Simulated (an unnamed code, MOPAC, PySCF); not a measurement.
Complex: HF (SMILES F) (first 2 atoms) with H4OSi (SMILES O[SiH3]); geometry from B3LYP-D3(BJ)/def2-TZVP.
(charge 0, multiplicity 1):
```tsv
atom	x (Å)	y (Å)	z (Å)
F	1.0115	-1.0279	0.1895
H	0.8410	-0.8343	1.0964
O	0.5100	-0.4730	2.7155
Si	-0.6932	0.5501	3.2630
H	1.0628	-0.9301	3.3551
H	-1.6641	-0.1980	4.0922
H	-1.3297	1.0743	2.0433
H	-0.1070	1.6423	4.0714
```

Interaction energies are E(AB) − E(A) − E(B) at the monomers' geometry in the complex; basis-set methods are counterpoise corrected. Rows marked so take none.

Cores are frozen in the correlated methods. CBS(a, b) extrapolates the correlation energy as X⁻³ and adds the Hartree–Fock energy of set b. Rows in 3-21G, 6-311+G**, 6-31G* carry no dispersion term and start afresh at each structure (6-31G* with six Cartesian d functions). MP2/6-31G* freezes PySCF's default core. The state reached by AM1, PM3, PM6 isn't checked.

Run with the unnamed code with Gaussian orbitals; MOPAC for AM1, PM3, PM6 (differences of heats of formation); PySCF for 3-21G rows, 6-311+G** rows, 6-31G* rows, the dispersion terms.

Other levels give for the interaction energy: PBE/def2-TZVPPD -8.25; B3LYP/def2-TZVPPD -8.09; B3LYP-D3(BJ)/def2-TZVPPD -9.09; wB97M-V/def2-TZVPPD -8.47; MP2/CBS(aug-cc-pV(T+d)Z, aug-cc-pV(Q+d)Z) + ΔCCSD(T)/aug-cc-pV(D+d)Z -8.42 kcal/mol.

Common cheap choices:

| level | interaction energy (kcal/mol) | less -8.42 (MP2/CBS(aug-cc-pV(T+d)Z, aug-cc-pV(Q+d)Z) + ΔCCSD(T)/aug-cc-pV(D+d)Z) |
|---|---|---|
| AM1 | 0.51 | 8.93 |
| PM3 | -5.94 | 2.48 |
| PM6 | -2.77 | 5.65 |
| B3LYP/3-21G (no counterpoise) | -16.15 | -7.73 |
| B3LYP/6-31G* | -8.06 | 0.36 |
| B3LYP/6-31G* (no counterpoise) | -9.81 | -1.39 |
| B3LYP/6-311+G** (no counterpoise) | -10.22 | -1.80 |
| MP2/6-31G* (no counterpoise) | -9.83 | -1.41 |
